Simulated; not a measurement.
`CB(O)[SiH3]` + H₂Se → `CB(O)[SeH]` + SiH₄ at 600 K and 1 bar (cleavage of the B–Si bond).

Calculated with an electronic-structure code (gas phase, PBE0-D4/def2-TZVP geometries, no zero-point term in ΔE). CCSD(T)/CBS adds triple-zeta CCSD(T) − MP2 to the extrapolated MP2 energy (def2 sets, frozen cores). This one scheme is used for every species. For Se outer-core shells are correlated without core-valence functions, which leaves a few kJ/mol of doubt a bond. Scalar relativity is left out up to krypton. One conformer a species, not always the lowest.

| species | CCSD(T)/CBS energy (Eh) | H − E (kJ/mol) | S (J/(mol·K)) |
| --- | --- | --- | --- |
| `CB(O)[SiH3]` | -431.35573 | 271.6 | 430.6 |
| H₂Se | -2401.89790 | 57.0 | 244.8 |
| `CB(O)[SeH]` | -2541.82476 | 220.9 | 408.5 |
| SiH₄ | -291.46306 | 108.7 | 242.3 |

H − E and S are ideal-gas, rigid-rotor, harmonic terms from PBE0-D4/def2-TZVP, for one conformer and one mirror image of each species. 1 Eh = 2625.50 kJ/mol, R = 8.31446 J/(mol·K).

Q: By hand: ΔE, ΔH, ΔS and ΔG.

A: ΔE = (-2541.82476) + (-291.46306) − (-431.35573) − (-2401.89790) = -0.03419 Eh = -89.8 kJ/mol. Δ(H − E) = 220.9 + 108.7 − 271.6 − 57.0 = 1.0, so ΔH = -88.8 kJ/mol. ΔS = 408.5 + 242.3 − 430.6 − 244.8 = -24.6 J/(mol·K). ΔG = -88.8 − 600 × (-24.6)/1000 = -74.0 kJ/mol.

Q: By hand: the equilibrium constant, and the temperature at which ΔG would vanish if ΔH and ΔS stayed fixed.

A: log₁₀ K = −ΔG/(RT ln 10) = 6.4. ΔG = 0 at ΔH/ΔS = 3610 K, far beyond where these terms or the molecules hold.

ΔH outweighs TΔS. A doubt of 5 kJ/mol in ΔE shifts log₁₀ K by 0.4 here. Other conformers and mirror images would add mixing entropy, several J/(mol·K) or more a flexible species. Modes under 60 cm⁻¹, often nearly free rotors, make the harmonic entropy too high. These are equilibria of isolated gas molecules and say nothing of rates. Largest T1 diagnostic: 0.013 (customary marks: 0.02 for closed shells, 0.045 for open ones).

Wall times of runs on species here (3 to 11 atoms): PBE0-D4/def2-TZVP relaxation (4 runs), 2 to 63 s each; PBE0-D4/def2-TZVP vibrational analysis (4 runs), 4.5 s to 3.1 min each. They ran on 2 to 4 threads of various AMD EPYC, Arm Neoverse and Intel Xeon processors (where recorded). Some hosts were shared with other jobs. The program was a development build.
